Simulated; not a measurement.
PBE-D3(BJ) against PBE0-D3(BJ) for ZrF2(OH)2, multiplicity 1. Each level is taken at its own relaxed geometries (where no basis is named, def2-TZVP with def2 ECPs; DFT functionals carry a dispersion term only where D3 is named).

The structure compared is the lowest at PBE0-D3(BJ) among those that both levels reach and that pass the checks made (modes over 15 cm⁻¹, clear bonding, no singlet with degenerate open orbitals and, where defined, T1 under 0.022 for singlets or 0.03 for open shells and <S²> within 0.1 of the pure value). Its geometry at PBE0-D3(BJ):

```xyz
7

Zr     0.3465     0.0000     0.3323
F      0.0723     0.0000     2.2254
F      2.2261     0.0000    -0.0226
O     -0.4283     1.5802    -0.4098
H     -0.8942     2.2794    -0.8577
O     -0.4283    -1.5802    -0.4098
H     -0.8942    -2.2794    -0.8577
```
Charge 0, spin multiplicity 1.

| quantity | PBE-D3(BJ) | PBE0-D3(BJ) | PBE-D3(BJ) − PBE0-D3(BJ) |
|---|---|---|---|
| mean F–Zr bond (Å) | 1.929 | 1.913 | +0.016 |
| mean O–H bond (Å) | 0.963 | 0.952 | +0.011 |
| mean O–Zr bond (Å) | 1.925 | 1.910 | +0.015 |
| highest mode (cm⁻¹) | 3858 | 4011 | -153 |
| harmonic zero-point energy (kcal/mol) | 17.08 | 17.93 | -0.86 |

The ab initio and DFT runs are restricted. Only some starts were tried; other isomers or loose complexes may lie lower. Modes are matched by rank, not by symmetry. 

PBE0-D3(BJ) is itself an approximate functional, so these are differences between two approximations. Differences are taken before rounding.
Like structures have the same bonds, angles within 12° and torsions within 30°; open shells and d-metal species must also agree within 0.045 Å and 12 % in the top mode, and such a diatomic may not be both longer by over 0.015 Å and stiffer by over 3 % at one level, to screen out the grossest mismatches of electronic state.
Bonds are judged by distance (1.2 times the sum of covalent radii, 1.32 for bridging hydrogen, 1.5 where pieces are held stiffly; atoms across a flat four-ring of two O, N, S or halogen bridges, and doubly bridged s-block atoms, are not joined).
